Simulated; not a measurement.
Ionisation ladder of iron, from Fe VI to Fe XI. Each ion is in the ground configuration listed by NIST, and IE = E(next ion) - E(this ion). Method: scalar-relativistic Kohn-Sham, BLYP, spin-polarised, spherical densities, finite nucleus; open shells are filled with parallel spins first; Fermi nuclear charge, rms radius 3.7377 fm; computed with a radial shooting solver on a logarithmic mesh with Libxc functionals.

species,configuration,E (hartree),"IE, Delta-SCF (eV)",-e(HOMO) (eV),HOMO,<r> HOMO (bohr),"IE, NIST (eV)",kind,error (eV)
Fe VI,[Ar] 3d3,-1266.01985,99.429,87.483,3d up,0.862,98.99,exp.,+0.444
Fe VII,[Ar] 3d2,-1262.36590,124.50,111.68,3d up,0.819,124.97,exp.,-0.5
Fe VIII,[Ar] 3d1,-1257.79077,151.19,137.59,3d up,0.783,151.06,exp.,+0.1
Fe IX,[Ar],-1252.23464,234.09,220.27,3p,0.760,233.6,semi-emp.,+0.5
Fe X,[Ne] 3s2 3p5,-1243.63211,262.11,248.07,3p down,0.744,262.1,semi-emp.,0.0
Fe XI,[Ne] 3s2 3p4,-1233.99959,290.48,276.30,3p down,0.730,290.9,semi-emp.,-0.4

Reference values: NIST Atomic Spectra Database (exp. = measured, semi-emp. = semi-empirical, theory = theoretical value adopted there). Errors are taken from the NIST values before rounding. The ionisation energy per charge of the ion left behind rises most, in proportion, at Fe IX ([Ar]), from 18.899 to 26.010 eV. Against the entries that are not theoretical the mean signed error is 0.0 % and the largest +0.4 %. Open shells are spherical and high-spin; term and fine-structure splittings are not resolved.

Cost: 7 timed runs behind this took 0.12 to 4.1 s of wall time each (median 0.14 s), on one thread (processor not recorded).
